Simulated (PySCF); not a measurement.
**Two-component Hartree-Fock for U⁸⁸⁺ (uranium, charge +88)**

Start: [He] 2s2. Calculated with PySCF 2.14 in an uncontracted even-tempered set (16 s from 90 bohr⁻², ratio 2.4; 13 p from 120 bohr⁻², ratio 2.4; 5 d from 360 bohr⁻², ratio 2.6; 4 f from 550 bohr⁻², ratio 2.6): generalised Hartree-Fock with the X2C-1e Hamiltonian and a Gaussian nucleus; one run each with spin-orbit coupling (SO) switched off, then screened by Boettger's factors.

| spinor shell | electrons | ε, spin-free (eV) | ε, screened SO (eV) | weight of nominal j (screened SO) | rms radius, screened SO (bohr) |
| --- | --- | --- | --- | --- | --- |
| 1s1/2 | 2 | -128716.6 | -128716.6 | 1.000 | 0.0152 |
| 2s1/2 | 2 | -32436.5 | -32436.5 | 1.000 | 0.0596 |

| quantity | spin-free | screened SO |
| --- | --- | --- |
| E (hartree) | -12031.69717 | -12031.69717 |
| M_J | 0 | 0 |
| ⟨J²⟩ | 0.000 | 0.000 |
| ⟨L²⟩ | 0.000 | 0.000 |
| ⟨S²⟩ | 0.000 | 0.000 |

Breit and QED terms are absent; they matter most for the inner s and p1/2 levels.

Densities and radii are taken from the X2C orbitals without a picture-change correction, which distorts them close to the nucleus.

Without spin-orbit coupling the j labels of p, d and f shells carry no meaning; the spin-free column gives the mean over the occupied spinors of each nl shell.
